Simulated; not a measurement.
Reaction (redistribution): `O[SiH](F)S[SiH2]Cl` + `C=[N][GeH3]` → `C=N[SiH2]Cl` + `O[SiH](F)[S][GeH3]`

Computed with an electronic-structure code on PBE0-D4/def2-TZVP structures; ΔE is electronic, products minus reactants. CCSD(T)/CBS is the MP2 limit (def2-TZVPP, def2-QZVPP) plus CCSD(T) − MP2 in def2-TZVPP, frozen cores. DFT in def2-TZVPP. B3LYP here is the variant with VWN-RPA as its local correlation; programs differ in this. For Ge outer-core shells are correlated without core-valence functions, which leaves a few kJ/mol of doubt a bond. Scalar relativity is left out up to krypton. Each species was taken in one conformer, which may not be the lowest.

(1) Is it downhill or uphill in electronic energy at CCSD(T)/CBS, and by how much? (Best estimate.)

(2) What do these levels give: PBE-D4, PBE0-D4, ωB97X-V, ωB97M-V, PBE, r2SCAN, B3LYP, HF/def2-TZVPP, MP2/def2-TZVPP, HF/CBS(def2), MP2/CBS(def2), CCSD/CBS(def2)? (Estimate.)

Largest T1 diagnostic among the species: 0.013.

Answers

(1) Computed: Downhill: ΔE = -36.6 kJ/mol.

(2) Computed: PBE-D4 -33.9, PBE0-D4 -37.1, ωB97X-V -37.7, ωB97M-V -39.3, PBE -35.1, r2SCAN -37.8, B3LYP -41.2, HF/def2-TZVPP -47.2, MP2/def2-TZVPP -36.1, HF/CBS(def2) -47.2, MP2/CBS(def2) -36.0, CCSD/CBS(def2) -38.4 kJ/mol.

From PBE to PBE0 (25 % exact exchange), in def2-TZVPP and without D4, ΔE moves by −3.1 kJ/mol. In def2-TZVPP, CCSD(T) changes the Hartree–Fock value by +10.6 kJ/mol (the triples alone add +1.9 kJ/mol) and MP2 changes it by +11.1 kJ/mol.

Wall-clock times of runs on species here (8 to 10 atoms): PBE-D4/def2-TZVPP single point (4 runs), 2.4 to 4.2 s each on 2 to 4 threads, plus one NVIDIA H100 GPU for one of the runs; PBE0-D4/def2-TZVP vibrational analysis (3 runs), 1.8 to 2.3 min each on 2 to 4 threads. They ran on various AMD EPYC, Arm Neoverse and Intel Xeon processors. The hosts and some GPUs were shared, so the times are rough. The program was a development build.
